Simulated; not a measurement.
Np II, configuration [Rn] 5f4 6d1 7s1. Method: Dirac Kohn-Sham, PBE, spin-unpolarised, spherical densities, finite nucleus; open shells fill j = l - 1/2 first; Fermi nuclear charge, rms radius 5.7436 fm; computed with a radial shooting solver on a logarithmic mesh with Libxc functionals.

Unscreened Slater integrals over Kohn-Sham orbitals (hartree). Large and small components are both included. Empty in this configuration: 5f7/2.

\begin{tabular}{lr}
integral & value \\ \hline
F0(6d3/2,6d3/2) & 0.31766 \\
F2(6d3/2,6d3/2) & 0.16536 \\
F0(6d3/2,7s1/2) & 0.26799 \\
G2(6d3/2,7s1/2) & 0.10101 \\
F0(6d3/2,5f5/2) & 0.39293 \\
F2(6d3/2,5f5/2) & 0.13270 \\
G1(6d3/2,5f5/2) & 0.088374 \\
G3(6d3/2,5f5/2) & 0.062950 \\
F0(6d3/2,6p3/2) & 0.37418 \\
F2(6d3/2,6p3/2) & 0.17638 \\
G1(6d3/2,6p3/2) & 0.19778 \\
G3(6d3/2,6p3/2) & 0.12276 \\
F0(6d3/2,5f7/2) & 0.39082 \\
F2(6d3/2,5f7/2) & 0.13536 \\
G3(6d3/2,5f7/2) & 0.066614 \\
G5(6d3/2,5f7/2) & 0.048995 \\
F0(7s1/2,7s1/2) & 0.24195 \\
F0(7s1/2,5f5/2) & 0.30324 \\
G3(7s1/2,5f5/2) & 0.021542 \\
F0(7s1/2,6p3/2) & 0.29386 \\
G1(7s1/2,6p3/2) & 0.035364 \\
F0(7s1/2,5f7/2) & 0.30223 \\
G3(7s1/2,5f7/2) & 0.023131 \\
F0(5f5/2,5f5/2) & 0.66135 \\
F2(5f5/2,5f5/2) & 0.32221 \\
F4(5f5/2,5f5/2) & 0.20794 \\
F0(5f5/2,6p3/2) & 0.54116 \\
F2(5f5/2,6p3/2) & 0.24194 \\
G2(5f5/2,6p3/2) & 0.16678 \\
G4(5f5/2,6p3/2) & 0.12151 \\
F0(5f5/2,5f7/2) & 0.65117 \\
F2(5f5/2,5f7/2) & 0.31650 \\
F4(5f5/2,5f7/2) & 0.20402 \\
G2(5f5/2,5f7/2) & 0.31615 \\
G4(5f5/2,5f7/2) & 0.20384 \\
G6(5f5/2,5f7/2) & 0.14869 \\
F0(6p3/2,6p3/2) & 0.48620 \\
F2(6p3/2,6p3/2) & 0.26539 \\
F0(6p3/2,5f7/2) & 0.53590 \\
F2(6p3/2,5f7/2) & 0.24266 \\
G2(6p3/2,5f7/2) & 0.17170 \\
G4(6p3/2,5f7/2) & 0.12437 \\
F0(5f7/2,5f7/2) & 0.64139 \\
F2(5f7/2,5f7/2) & 0.31124 \\
F4(5f7/2,5f7/2) & 0.20046 \\
F6(5f7/2,5f7/2) & 0.14615 \\
\end{tabular}

Cost: the calculation behind this took 0.31 s of wall time on one thread (processor not recorded).
